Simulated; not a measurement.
One geometry of trans-[Cr(NH3)2(CN)4]- (C₄H₆CrN₆⁻), several levels of theory.

```yaml
crystal:
  periodic: [false, false, false]
  atoms:
    - {symbol: Cr, position_ang: [0.000085, -0.000345, -0.000055]}
    - {symbol: N, position_ang: [-0.015138, -0.003780, 2.087845]}
    - {symbol: H, position_ang: [-0.461158, 0.856340, 2.428504]}
    - {symbol: H, position_ang: [0.953563, -0.045817, 2.427779]}
    - {symbol: H, position_ang: [-0.534501, -0.821947, 2.427624]}
    - {symbol: N, position_ang: [0.014939, 0.004353, -2.087983]}
    - {symbol: H, position_ang: [0.554656, 0.809228, -2.427730]}
    - {symbol: H, position_ang: [-0.952497, 0.070771, -2.427595]}
    - {symbol: H, position_ang: [0.438854, -0.866753, -2.429042]}
    - {symbol: C, position_ang: [2.057786, 0.001668, 0.004175]}
    - {symbol: N, position_ang: [3.239294, 0.003044, 0.032013]}
    - {symbol: C, position_ang: [-2.057589, -0.002276, -0.001563]}
    - {symbol: N, position_ang: [-3.239205, -0.002734, -0.024428]}
    - {symbol: C, position_ang: [-0.002423, 2.057278, 0.000395]}
    - {symbol: N, position_ang: [-0.003960, 3.239108, 0.003102]}
    - {symbol: C, position_ang: [0.002740, -2.058170, -0.002999]}
    - {symbol: N, position_ang: [0.004544, -3.239987, -0.010053]}
basis:
  gaussian: {orbitals: def2-TZVPD, initial_orbitals: start.molden}
total_charge: -1
magnetization: {spin_polarized: true, initial_magnetization: 3}
hamiltonian: {xc: r2scan, dispersion: d4}
scf: {omitted_lower_state_checks: [starts]}
output: {forces: true, orbitals: {seedname: orbitals}}
```

The file start.molden holds the orbitals of an earlier run on this structure, at another level or in another basis.

```sh
$ dft run in.yaml --threads 4 --pin off --events-out ev --progress --plain --max-ram 9574MiB
```

Shortened log:

```
Functional definition: r2SCAN
2518 factors; their error is unknown
mean field evaluation 1: about -41608.4832 eV, gradient 5.8e0 eV
mean field evaluation 2: about -41608.6181 eV, gradient 1.9e-1 eV
mean field evaluation 4: about -41608.5878 eV, gradient 2.3e-3 eV
mean field -41608.58781217 eV, -1529.0873987835 hartree, gradient 7.8e-5 eV, S^2 3.781732; 0 other end points of the search recorded, 0 dependent functions left out
reference -41608.58785559 eV, -1529.0874003792 hartree; 50, 47 occupied and 422, 425 virtual orbitals, 2518 factors
Total energy: -41608.76385770 eV, -1529.0938683374 hartree
Atom 0 at     0.000085    -0.000345    -0.000055 Å, force     0.000266    -0.000439    -0.000203 eV/Å
Atom 1 at    -0.015138    -0.003780     2.087845 Å, force     0.009730     0.000859     0.521601 eV/Å
Atom 2 at    -0.461158     0.856340     2.428504 Å, force     0.226975    -0.452202    -0.139137 eV/Å
Atom 3 at     0.953563    -0.045817     2.427779 Å, force    -0.506303     0.020791    -0.129793 eV/Å
Atom 4 at    -0.534501    -0.821947     2.427624 Å, force     0.266533     0.430249    -0.141143 eV/Å
Atom 5 at     0.014939     0.004353    -2.087983 Å, force    -0.009570    -0.001646    -0.521420 eV/Å
Atom 6 at     0.554656     0.809228    -2.427730 Å, force    -0.277794    -0.422991     0.141721 eV/Å
Atom 7 at    -0.952497     0.070771    -2.427595 Å, force     0.505669    -0.032755     0.129663 eV/Å
Atom 8 at     0.438854    -0.866753    -2.429042 Å, force    -0.215253     0.457881     0.138761 eV/Å
Atom 9 at     2.057786     0.001668     0.004175 Å, force     1.961437     0.002380     0.031917 eV/Å
Atom 10 at     3.239294     0.003044     0.032013 Å, force    -1.822443    -0.002048    -0.041991 eV/Å
Atom 11 at    -2.057589    -0.002276    -0.001563 Å, force    -1.961989    -0.001274    -0.024489 eV/Å
Atom 12 at    -3.239205    -0.002734    -0.024428 Å, force     1.822836     0.000687     0.033575 eV/Å
Atom 13 at    -0.002423     2.057278     0.000395 Å, force    -0.002230     1.960231     0.002651 eV/Å
Atom 14 at    -0.003960     3.239108     0.003102 Å, force     0.002312    -1.823209    -0.003661 eV/Å
Atom 15 at     0.002740    -2.058170    -0.002999 Å, force     0.002775    -1.960125    -0.008901 eV/Å
Atom 16 at     0.004544    -3.239987    -0.010053 Å, force    -0.002951     1.823611     0.010848 eV/Å
Dipole moment:    -0.000332     0.000307    -0.000284 e Å
Checks for a lower state left out: starts
```

Run time 59 s (4 threads of Intel Xeon Platinum 8259CL on a shared host), peak host memory 1.6 GiB.

The first input with `gaussian: {orbitals: def2-SVPD, initial_orbitals: start.molden}`, `hamiltonian: {xc: pbe0, dispersion: d4}`, `output: {orbitals: {seedname: orbitals}}` (abridged; 32 s):

```
Functional definition: PBE0
mean field -41576.35018194 eV, -1527.9026877241 hartree, gradient 1.0e-5 eV, S^2 3.787121
Total energy: -41576.88902297 eV, -1527.9224897668 hartree
Checks for a lower state left out: starts
```

The first input with `gaussian: {orbitals: 6-31G, initial_orbitals: start.molden}`, `hamiltonian: {xc: hf}`, `output: {orbitals: {seedname: orbitals}}` (abridged; 8 s):

```
Functional definition: HF
mean field -41492.57246680 eV, -1524.8239134791 hartree, gradient 2.0e-5 eV, S^2 4.114279
Total energy: -41492.57246680 eV, -1524.8239134791 hartree
Checks for a lower state left out: starts
```

As the first input, with `gaussian: {orbitals: def2-SVPD, initial_orbitals: start.molden}`, `correlation: {method: mp2}`, `output: {orbitals: {seedname: orbitals}}` and without the key `hamiltonian` (abridged; 44 s):

```
Functional definition: HF
mean field -41487.12434578 eV, -1524.6236987246 hartree, gradient 2.0e-6 eV, S^2 3.956723
15 core orbitals not correlated: weight in the atoms' cores, before any rotation towards them, 1.000 or more for the frozen orbitals, at most 0.000 for the correlated occupied ones
second order -51.15855919 eV of doubles, -0.00000000 eV of singles
Total energy: -41538.28290498 eV, -1526.5037410985 hartree
Checks for a lower state left out: starts
```

First input, but with `hamiltonian: {xc: pbe0, dispersion: d4}`, `output: {orbitals: {seedname: orbitals}}` (abridged; 71 s):

```
Functional definition: PBE0
mean field -41594.55133640 eV, -1528.5715678130 hartree, gradient 2.7e-5 eV, S^2 3.785608
Total energy: -41595.09017895 eV, -1528.5913699117 hartree
Checks for a lower state left out: starts
```

The first input with `hamiltonian: {xc: {name: LC-wPBE}}`, `output: {orbitals: {seedname: orbitals}}` (abridged; 45 s):

```
Functional definition: LC-wPBE
mean field -41601.47422184 eV, -1528.8259791605 hartree, gradient 1.2e-5 eV, S^2 3.782242
Total energy: -41601.47422185 eV, -1528.8259791611 hartree
Checks for a lower state left out: starts
```

The first input with `hamiltonian: {xc: {name: B2PLYP}}` and without the key `output` (abridged; 100 s):

```
Functional definition: B2PLYP
mean field -41580.56015987 eV, -1528.0574015592 hartree, gradient 1.8e-6 eV, S^2 3.790961
15 core orbitals not correlated: weight in the atoms' cores, before any rotation towards them, 1.000 or more for the frozen orbitals, at most 0.000 for the correlated occupied ones
second order -76.21597104 eV of doubles, -0.00000000 eV of singles
Total energy: -41601.13874654 eV, -1528.8136506706 hartree
Checks for a lower state left out: starts
```

Geometry: PBE-D4/def2-SVP.

The 6-31G sets use Cartesian d functions. LC-ωPBE has ω = 0.4 bohr⁻¹. Correlated methods freeze 15 core orbitals; core or outer-core shells of Cr are correlated, in sets that lack core-valence functions. At HF/6-31G, MP2/def2-SVPD the charge -1 quartet is spin-contaminated (final ⟨S²⟩ up to 4.11, 3.75 for a pure state).
